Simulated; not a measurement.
Values are calculated unless marked as measured or tabulated.
Db4+, configuration [Hg] 5f14 6p5 6d2 (not the ground configuration). Code: a radial shooting solver on a logarithmic mesh with Libxc functionals. Model: scalar-relativistic Kohn-Sham, r2SCAN, spin-unpolarised, spherical densities, finite nucleus; meta-GGA in the generalised Kohn-Sham scheme; Fermi nuclear charge, rms radius 5.96 fm (estimated from 0.836 A^(1/3) + 0.57 fm).

X-ray form factor f0, the Fourier transform of the density (f0(0) = 101):

sin(theta)/lambda (1/angstrom),f0 (electrons)
0.05,100.167
0.1,97.799
0.15,94.243
0.2,89.931
0.25,85.264
0.3,80.553
0.4,71.718
0.5,64.137
0.6,57.828
0.8,48.197
1,41.300
1.25,34.977
1.5,30.011
2,22.154

The run behind this took 0.25 s on one thread (processor not recorded).
